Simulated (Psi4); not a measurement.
cyanoethylene (C3H3N), singlet, at a GFN2-xTB geometry; CCSD/6-31G (Psi4 1.11).

A correct input:

Input for Psi4:
```
memory 2 GB

molecule mol {
0 1
  C    -0.180790   -1.615804    0.000369
  C     0.566617   -0.518232   -0.002496
  C     0.009846    0.778324    0.000146
  H    -1.257314   -1.565384    0.004886
  H     0.261224   -2.597650   -0.001716
  H     1.648648   -0.554021   -0.007033
  N    -0.432371    1.835904    0.002250
}

set basis 6-31g
set reference rhf

energy('ccsd')
print_variables()
```

It converges to -170.09461 Eh.

Edit:
```diff
 0 1
-  C    -0.180790   -1.615804    0.000369
-  C     0.566617   -0.518232   -0.002496
-  C     0.009846    0.778324    0.000146
-  H    -1.257314   -1.565384    0.004886
-  H     0.261224   -2.597650   -0.001716
-  H     1.648648   -0.554021   -0.007033
-  N    -0.432371    1.835904    0.002250
+C    -0.18079014   -1.61580414    0.00036893
+C     0,56661727   -0.51823197   -0.00249564
+C     0.00984574    0.77832356    0.00014554
+H    -1.25731398   -1.56538366    0.00488629
+H     0.26122400   -2.59764951   -0.00171648
+H     1.64864793   -0.55402136   -0.00703253
+N    -0.43237074    1.83590426    0.00224997
 }
```

**Question.** What does the program do after this edit?

**Answer.** A coordinate of atom 2 has a decimal comma. The program stops before any SCF cycle: `qcelemental.exceptions.MoleculeFormatError: Unprocessable Molecule remnants under [psi4, xyz, xyz+, psi4+]:`.

Edit:
```diff
+symmetry d2h
 }
```

**Question.** What happens when this is run?

**Answer.** A point group was forced that the molecule lacks. The program stops before any SCF cycle: `Fatal Error: User specified point group (D2h) is not a subgroup of the highest`.

Edit:
```diff
 0 1
-  C    -0.180790   -1.615804    0.000369
-  C     0.566617   -0.518232   -0.002496
-  C     0.009846    0.778324    0.000146
-  H    -1.257314   -1.565384    0.004886
-  H     0.261224   -2.597650   -0.001716
-  H     1.648648   -0.554021   -0.007033
-  N    -0.432371    1.835904    0.002250
+C    -0.18079014   -1.61580414    0.00036893
+C     0.56661727   -0.51823197
+C     0.00984574    0.77832356    0.00014554
+H    -1.25731398   -1.56538366    0.00488629
+H     0.26122400   -2.59764951   -0.00171648
+H     1.64864793   -0.55402136   -0.00703253
+N    -0.43237074    1.83590426    0.00224997
 }
```

**Question.** What does the program do after this edit?

**Answer.** The z coordinate of atom 2 was lost. The program stops before any SCF cycle: `qcelemental.exceptions.MoleculeFormatError: Unprocessable Molecule remnants under [psi4, xyz, xyz+, psi4+]:`.
